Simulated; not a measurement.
Relaxation of MnN tetracyanoporphyrin (C24H8MnN9) with UKS r2SCAN-D4/def2-SVP.

```sh
$ dft run in.yaml --threads 2 --pin off --events-out ev --progress --plain --max-ram 31744MiB --backend cuda --devices 0, --max-vram 18GiB
```

```yaml
crystal:
  periodic: [false, false, false]
  atoms:
    - {symbol: N, position_ang: [3.326358, 5.020412, -0.049816]}
    - {symbol: C, position_ang: [2.682003, 4.048958, -0.041386]}
    - {symbol: C, position_ang: [1.892706, 2.858330, -0.033356]}
    - {symbol: C, position_ang: [2.563515, 1.628701, -0.035646]}
    - {symbol: C, position_ang: [3.997580, 1.507169, -0.069738]}
    - {symbol: C, position_ang: [4.268492, 0.170964, -0.068172]}
    - {symbol: C, position_ang: [2.994994, -0.499459, -0.033314]}
    - {symbol: N, position_ang: [1.955252, 0.397563, -0.023109]}
    - {symbol: C, position_ang: [2.856096, -1.893256, -0.028697]}
    - {symbol: C, position_ang: [4.046807, -2.682439, -0.034082]}
    - {symbol: N, position_ang: [5.018638, -3.326249, -0.040186]}
    - {symbol: C, position_ang: [1.626436, -2.564012, -0.033305]}
    - {symbol: C, position_ang: [1.504938, -3.998048, -0.068385]}
    - {symbol: C, position_ang: [0.168724, -4.268998, -0.067891]}
    - {symbol: C, position_ang: [-0.501724, -2.995528, -0.032619]}
    - {symbol: N, position_ang: [0.395280, -1.955753, -0.021620]}
    - {symbol: C, position_ang: [-1.895522, -2.856690, -0.027419]}
    - {symbol: C, position_ang: [-2.684700, -4.047408, -0.031915]}
    - {symbol: N, position_ang: [-3.328600, -5.019182, -0.037057]}
    - {symbol: C, position_ang: [-2.566333, -1.627067, -0.032315]}
    - {symbol: C, position_ang: [-4.000384, -1.505617, -0.067241]}
    - {symbol: C, position_ang: [-4.271319, -0.169406, -0.068860]}
    - {symbol: C, position_ang: [-2.997825, 0.501085, -0.034731]}
    - {symbol: N, position_ang: [-1.958083, -0.395908, -0.022286]}
    - {symbol: C, position_ang: [-2.858917, 1.894890, -0.032297]}
    - {symbol: C, position_ang: [-4.049531, 2.684208, -0.039584]}
    - {symbol: N, position_ang: [-5.021052, 3.328468, -0.047197]}
    - {symbol: C, position_ang: [-1.629261, 2.565643, -0.037525]}
    - {symbol: C, position_ang: [-1.507780, 3.999640, -0.074684]}
    - {symbol: C, position_ang: [-0.171570, 4.270553, -0.075111]}
    - {symbol: C, position_ang: [0.498898, 2.997157, -0.038090]}
    - {symbol: N, position_ang: [-0.398106, 1.957405, -0.025028]}
    - {symbol: H, position_ang: [4.692107, 2.345809, -0.097849]}
    - {symbol: H, position_ang: [5.234801, -0.331041, -0.094661]}
    - {symbol: H, position_ang: [2.343604, -4.692540, -0.096242]}
    - {symbol: H, position_ang: [-0.333246, -5.235303, -0.095325]}
    - {symbol: H, position_ang: [-4.694833, -2.344382, -0.093825]}
    - {symbol: H, position_ang: [-5.237641, 0.332515, -0.097021]}
    - {symbol: H, position_ang: [-2.346453, 4.694111, -0.103284]}
    - {symbol: H, position_ang: [0.330374, 5.236823, -0.104125]}
    - {symbol: Mn, position_ang: [-0.001375, 0.001175, 0.364704]}
    - {symbol: N, position_ang: [-0.001250, 0.002506, 1.842289]}
basis:
  gaussian: {orbitals: def2-SVP, fitting: {mean_field: def2-universal-jkfit}}
magnetization: {spin_polarized: true, initial_magnetization: 2}
hamiltonian: {xc: r2scan, dispersion: d4}
scf: {lower_state_search: "off"}
output: {orbitals: {seedname: orbitals}}
relax: {f_tol: 0.03, max_steps: 70}
```

It took 35 s on 2 threads of AMD EPYC 7R13 on a shared host and a share (18 GiB) of an NVIDIA H100 80GB HBM3, peak host memory 1.2 GiB.

Positions (Å) and forces (eV/Å) at steps 1, 2, 3, 4, 5 of 5:

```xyz
42
step=1 energy=-69693.5682 eV
N     3.326    5.020   -0.050   -0.001   -0.001    0.002
C     2.682    4.049   -0.041    0.000    0.000   -0.006
C     1.893    2.858   -0.033   -0.015   -0.022   -0.015
C     2.564    1.629   -0.036    0.147   -0.067   -0.025
C     3.998    1.507   -0.070    0.069    0.011    0.018
C     4.268    0.171   -0.068    0.068    0.016    0.018
C     2.995   -0.499   -0.033    0.110    0.118   -0.026
N     1.955    0.398   -0.023    1.206    0.244   -0.462
C     2.856   -1.893   -0.029   -0.023    0.015   -0.015
C     4.047   -2.682   -0.034    0.000    0.000   -0.007
N     5.019   -3.326   -0.040   -0.001    0.000    0.002
C     1.626   -2.564   -0.033   -0.066   -0.147   -0.025
C     1.505   -3.998   -0.068    0.010   -0.069    0.019
C     0.169   -4.269   -0.068    0.017   -0.067    0.018
C    -0.502   -2.996   -0.033    0.119   -0.109   -0.025
N     0.395   -1.956   -0.022    0.245   -1.207   -0.461
C    -1.896   -2.857   -0.027    0.015    0.023   -0.015
C    -2.685   -4.047   -0.032    0.000    0.000   -0.007
N    -3.329   -5.019   -0.037    0.000    0.001    0.002
C    -2.566   -1.627   -0.032   -0.147    0.066   -0.026
C    -4.000   -1.506   -0.067   -0.069   -0.011    0.018
C    -4.271   -0.169   -0.069   -0.068   -0.017    0.019
C    -2.998    0.501   -0.035   -0.110   -0.118   -0.025
N    -1.958   -0.396   -0.022   -1.206   -0.245   -0.460
C    -2.859    1.895   -0.032    0.022   -0.015   -0.015
C    -4.050    2.684   -0.040    0.000    0.000   -0.006
N    -5.021    3.328   -0.047    0.001   -0.001    0.002
C    -1.629    2.566   -0.038    0.066    0.147   -0.025
C    -1.508    4.000   -0.075   -0.011    0.069    0.018
C    -0.172    4.271   -0.075   -0.017    0.068    0.018
C     0.499    2.997   -0.038   -0.118    0.109   -0.025
N    -0.398    1.957   -0.025   -0.245    1.206   -0.463
H     4.692    2.346   -0.098    0.010   -0.004    0.007
H     5.235   -0.331   -0.095    0.008    0.008    0.007
H     2.344   -4.693   -0.096   -0.004   -0.011    0.007
H    -0.333   -5.235   -0.095    0.008   -0.008    0.007
H    -4.695   -2.344   -0.094   -0.011    0.005    0.007
H    -5.238    0.333   -0.097   -0.008   -0.008    0.007
H    -2.346    4.694   -0.103    0.004    0.010    0.007
H     0.330    5.237   -0.104   -0.008    0.008    0.007
Mn   -0.001    0.001    0.365    0.000    0.000   -0.058
N    -0.001    0.003    1.842    0.000    0.002    1.980
42
step=2 energy=-69693.8368 eV
N     3.332    5.030   -0.065    0.008    0.013    0.003
C     2.688    4.058   -0.056   -0.003   -0.005   -0.016
C     1.899    2.868   -0.047   -0.051   -0.077    0.001
C     2.584    1.638   -0.047   -0.002   -0.050    0.093
C     4.020    1.513   -0.071    0.034    0.002   -0.021
C     4.292    0.175   -0.070    0.032    0.011   -0.020
C     3.018   -0.500   -0.044   -0.021    0.046    0.092
N     1.985    0.404   -0.023    0.371    0.075   -0.267
C     2.865   -1.899   -0.043   -0.078    0.051    0.001
C     4.056   -2.689   -0.049   -0.005    0.004   -0.016
N     5.028   -3.333   -0.056    0.013   -0.009    0.003
C     1.636   -2.585   -0.044   -0.050    0.002    0.093
C     1.511   -4.021   -0.069    0.002   -0.035   -0.021
C     0.172   -4.292   -0.069    0.011   -0.032   -0.020
C    -0.502   -3.018   -0.043    0.046    0.021    0.093
N     0.401   -1.986   -0.021    0.075   -0.371   -0.268
C    -1.902   -2.866   -0.041    0.051    0.078    0.000
C    -2.691   -4.057   -0.047    0.003    0.005   -0.015
N    -3.335   -5.028   -0.054   -0.009   -0.013    0.002
C    -2.587   -1.636   -0.043    0.001    0.050    0.093
C    -4.023   -1.511   -0.068   -0.034   -0.003   -0.020
C    -4.294   -0.173   -0.070   -0.032   -0.011   -0.021
C    -3.020    0.502   -0.046    0.021   -0.046    0.093
N    -1.988   -0.402   -0.022   -0.370   -0.075   -0.268
C    -2.868    1.901   -0.046    0.077   -0.051    0.001
C    -4.059    2.690   -0.055    0.005   -0.003   -0.015
N    -5.030    3.335   -0.063   -0.013    0.008    0.003
C    -1.639    2.586   -0.049    0.050   -0.001    0.092
C    -1.513    4.022   -0.076   -0.002    0.034   -0.020
C    -0.175    4.294   -0.076   -0.011    0.033   -0.021
C     0.499    3.020   -0.049   -0.046   -0.021    0.093
N    -0.404    1.987   -0.025   -0.075    0.370   -0.268
H     4.716    2.350   -0.092    0.017   -0.009   -0.008
H     5.259   -0.326   -0.089    0.013    0.015   -0.008
H     2.348   -4.717   -0.090   -0.009   -0.017   -0.008
H    -0.328   -5.259   -0.089    0.015   -0.012   -0.008
H    -4.719   -2.349   -0.088   -0.017    0.009   -0.008
H    -5.262    0.327   -0.091   -0.012   -0.015   -0.008
H    -2.351    4.718   -0.098    0.009    0.017   -0.008
H     0.325    5.261   -0.098   -0.015    0.012   -0.008
Mn   -0.001    0.001    0.472    0.000    0.000   -0.451
N    -0.001    0.003    1.964    0.000    0.001    1.055
42
step=3 energy=-69693.8725 eV
N     3.333    5.031   -0.065   -0.002   -0.003   -0.001
C     2.689    4.060   -0.051    0.010    0.014    0.014
C     1.900    2.869   -0.036   -0.026   -0.038   -0.003
C     2.592    1.641   -0.037   -0.037   -0.007   -0.115
C     4.030    1.515   -0.080   -0.001    0.009    0.036
C     4.301    0.176   -0.079    0.003   -0.009    0.035
C     3.026   -0.499   -0.035   -0.036   -0.009   -0.115
N     1.997    0.406   -0.032    0.007    0.002    0.168
C     2.867   -1.900   -0.031   -0.038    0.025   -0.003
C     4.058   -2.690   -0.045    0.014   -0.009    0.015
N     5.029   -3.334   -0.057   -0.003    0.002   -0.002
C     1.639   -2.593   -0.034   -0.006    0.037   -0.115
C     1.513   -4.030   -0.078    0.009    0.001    0.036
C     0.174   -4.302   -0.077   -0.009   -0.003    0.036
C    -0.502   -3.027   -0.033   -0.009    0.037   -0.115
N     0.404   -1.998   -0.030    0.001   -0.007    0.168
C    -1.902   -2.867   -0.030    0.025    0.038   -0.003
C    -2.692   -4.058   -0.043   -0.009   -0.014    0.015
N    -3.336   -5.030   -0.054    0.002    0.003   -0.002
C    -2.595   -1.639   -0.034    0.037    0.006   -0.115
C    -4.032   -1.513   -0.078    0.001   -0.009    0.036
C    -4.304   -0.175   -0.079   -0.003    0.009    0.036
C    -3.029    0.501   -0.036    0.036    0.008   -0.115
N    -2.000   -0.404   -0.031   -0.007   -0.001    0.168
C    -2.869    1.902   -0.035    0.038   -0.025   -0.003
C    -4.060    2.691   -0.050   -0.014    0.009    0.015
N    -5.032    3.336   -0.063    0.003   -0.002   -0.002
C    -1.641    2.595   -0.039    0.006   -0.037   -0.114
C    -1.516    4.032   -0.085   -0.009   -0.001    0.035
C    -0.177    4.303   -0.085    0.009    0.003    0.036
C     0.499    3.028   -0.039    0.008   -0.037   -0.115
N    -0.407    1.999   -0.034   -0.001    0.007    0.168
H     4.728    2.351   -0.112    0.007   -0.009   -0.001
H     5.270   -0.322   -0.110    0.003    0.011   -0.001
H     2.349   -4.728   -0.109   -0.009   -0.007   -0.001
H    -0.324   -5.270   -0.108    0.011   -0.004   -0.001
H    -4.730   -2.349   -0.108   -0.007    0.009   -0.001
H    -5.272    0.323   -0.111   -0.004   -0.011   -0.001
H    -2.352    4.730   -0.117    0.009    0.007   -0.001
H     0.321    5.272   -0.118   -0.011    0.004   -0.001
Mn   -0.001    0.001    0.525    0.000    0.000   -0.352
N    -0.001    0.003    2.035    0.000    0.000    0.280
42
step=4 energy=-69693.8786 eV
N     3.333    5.031   -0.071   -0.003   -0.003    0.001
C     2.688    4.059   -0.057    0.008    0.010   -0.003
C     1.899    2.868   -0.042   -0.011   -0.017    0.003
C     2.591    1.640   -0.041   -0.020   -0.003    0.023
C     4.029    1.515   -0.078   -0.005    0.007   -0.015
C     4.300    0.176   -0.076   -0.002   -0.008   -0.015
C     3.025   -0.499   -0.039   -0.019   -0.005    0.022
N     1.996    0.406   -0.021    0.012    0.002   -0.004
C     2.866   -1.900   -0.038   -0.017    0.011    0.003
C     4.057   -2.689   -0.051    0.011   -0.007   -0.003
N     5.028   -3.333   -0.062   -0.004    0.002    0.000
C     1.638   -2.592   -0.038   -0.003    0.020    0.023
C     1.513   -4.030   -0.074    0.007    0.005   -0.015
C     0.174   -4.301   -0.074   -0.008    0.002   -0.015
C    -0.501   -3.026   -0.038   -0.005    0.020    0.023
N     0.404   -1.997   -0.019    0.002   -0.012   -0.004
C    -1.902   -2.866   -0.037    0.011    0.017    0.003
C    -2.691   -4.057   -0.049   -0.007   -0.011   -0.003
N    -3.335   -5.029   -0.060    0.002    0.004    0.000
C    -2.594   -1.639   -0.038    0.020    0.003    0.022
C    -4.032   -1.513   -0.075    0.005   -0.007   -0.015
C    -4.303   -0.175   -0.076    0.002    0.008   -0.015
C    -3.028    0.501   -0.040    0.019    0.005    0.023
N    -1.999   -0.404   -0.020   -0.012   -0.002   -0.004
C    -2.868    1.901   -0.041    0.017   -0.011    0.003
C    -4.059    2.691   -0.056   -0.011    0.007   -0.003
N    -5.031    3.335   -0.069    0.003   -0.002    0.000
C    -1.641    2.594   -0.043    0.003   -0.020    0.022
C    -1.515    4.031   -0.082   -0.007   -0.005   -0.015
C    -0.177    4.303   -0.082    0.008   -0.002   -0.015
C     0.499    3.027   -0.043    0.005   -0.019    0.023
N    -0.406    1.998   -0.023   -0.002    0.012   -0.004
H     4.728    2.350   -0.111    0.004   -0.005    0.002
H     5.269   -0.321   -0.108    0.001    0.006    0.002
H     2.348   -4.728   -0.107   -0.005   -0.004    0.002
H    -0.323   -5.270   -0.107    0.006   -0.002    0.002
H    -4.730   -2.349   -0.107   -0.004    0.005    0.002
H    -5.272    0.323   -0.109   -0.002   -0.006    0.002
H    -2.351    4.730   -0.116    0.005    0.004    0.002
H     0.321    5.271   -0.116   -0.006    0.001    0.002
Mn   -0.001    0.001    0.536    0.000    0.000   -0.163
N    -0.001    0.003    2.050    0.000    0.000    0.102
42
step=5 energy=-69693.8790 eV
N     3.333    5.031   -0.069    0.000    0.000    0.000
C     2.689    4.059   -0.056    0.002    0.002   -0.002
C     1.899    2.868   -0.042   -0.010   -0.014    0.002
C     2.592    1.641   -0.041   -0.005   -0.005    0.015
C     4.030    1.515   -0.077   -0.002    0.000   -0.012
C     4.301    0.176   -0.076   -0.002   -0.001   -0.012
C     3.026   -0.499   -0.039   -0.006    0.003    0.015
N     1.998    0.406   -0.022   -0.012   -0.002   -0.009
C     2.866   -1.900   -0.037   -0.014    0.009    0.002
C     4.057   -2.690   -0.050    0.003   -0.001   -0.002
N     5.029   -3.334   -0.061    0.000    0.000    0.000
C     1.638   -2.592   -0.038   -0.005    0.005    0.015
C     1.513   -4.030   -0.074    0.000    0.002   -0.012
C     0.174   -4.302   -0.074   -0.001    0.002   -0.012
C    -0.502   -3.026   -0.037    0.003    0.006    0.015
N     0.404   -1.998   -0.020   -0.003    0.012   -0.009
C    -1.902   -2.867   -0.036    0.009    0.014    0.002
C    -2.692   -4.058   -0.048   -0.001   -0.002   -0.002
N    -3.336   -5.029   -0.059    0.000    0.000    0.000
C    -2.595   -1.639   -0.038    0.005    0.005    0.015
C    -4.032   -1.513   -0.075    0.002    0.000   -0.012
C    -4.304   -0.175   -0.076    0.002    0.001   -0.012
C    -3.029    0.501   -0.040    0.006   -0.003    0.015
N    -2.000   -0.404   -0.021    0.012    0.002   -0.009
C    -2.869    1.901   -0.041    0.014   -0.010    0.002
C    -4.060    2.691   -0.055   -0.002    0.002   -0.002
N    -5.032    3.335   -0.068    0.000    0.000    0.000
C    -1.641    2.594   -0.043    0.005   -0.005    0.015
C    -1.516    4.032   -0.082    0.000   -0.002   -0.011
C    -0.177    4.303   -0.082    0.001   -0.001   -0.012
C     0.499    3.028   -0.043   -0.003   -0.006    0.015
N    -0.407    2.000   -0.023    0.002   -0.012   -0.009
H     4.729    2.350   -0.110    0.001   -0.005    0.002
H     5.270   -0.320   -0.108   -0.001    0.005    0.002
H     2.348   -4.729   -0.106   -0.005   -0.001    0.002
H    -0.323   -5.271   -0.106    0.005    0.001    0.002
H    -4.732   -2.348   -0.106   -0.001    0.005    0.002
H    -5.273    0.322   -0.109    0.001   -0.005    0.002
H    -2.350    4.731   -0.115    0.005    0.001    0.002
H     0.320    5.272   -0.116   -0.005   -0.001    0.002
Mn   -0.001    0.001    0.527    0.000    0.000   -0.015
N    -0.001    0.003    2.044    0.000    0.000    0.008
```

Single mean-field runs in def2-SVP are fitted with def2-universal-jkfit. The charge 0 triplet is spin-contaminated (final ⟨S²⟩ up to 2.39, 2.00 for a pure state). At r2SCAN-D4/def2-SVP a singlet of charge 0 lies 0.90 eV below the triplet, each at its own geometry.
